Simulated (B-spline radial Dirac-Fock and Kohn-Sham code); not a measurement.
# Elastic scattering of 50 eV electrons by the Md atom

Calculated with a radial atomic solver, using relativistic (Dirac) partial waves in the static field of the Dirac-Fock atom with Furness-McCarthy exchange, without polarisation or absorption potentials. Below a few hundred eV the neglected polarisation potential matters, most of all at small angles.

```
θ (°)  dσ/dΩ (a₀²/sr)  Sherman function
    0             124             0.000
    1             124             0.001
    2             122             0.002
    3             120             0.003
    5             112             0.005
    7             102             0.008
   10            84.3             0.012
   15            54.4             0.024
   20            32.0             0.044
   25            18.4             0.072
   30            11.1             0.107
   40            4.74             0.166
   50            1.97             0.219
   60           0.509             0.355
   70           0.104            -0.050
   80           0.292            -0.585
   90           0.540            -0.581
  100           0.677            -0.576
  110           0.740            -0.490
  120           0.644            -0.384
  130           0.303            -0.356
  140          0.0228            -0.626
  150           0.429             0.023
  160            1.77            -0.003
  170            3.38            -0.004
  180            4.10             0.000
```

Q: What integrated cross sections go with this distribution?

A: The total elastic cross section is 46.7 a₀², the first transport cross section 10.7 a₀² and the second, weighted with (3/2) sin²θ, 13.9 a₀². The mean deflection is ⟨1 − cos θ⟩ = 0.229, and 9.2 % of the collisions scatter beyond 90°.

On this grid of angles the cross section has minima near 70°, 140°, from interference among the few low partial waves with large phase shifts.
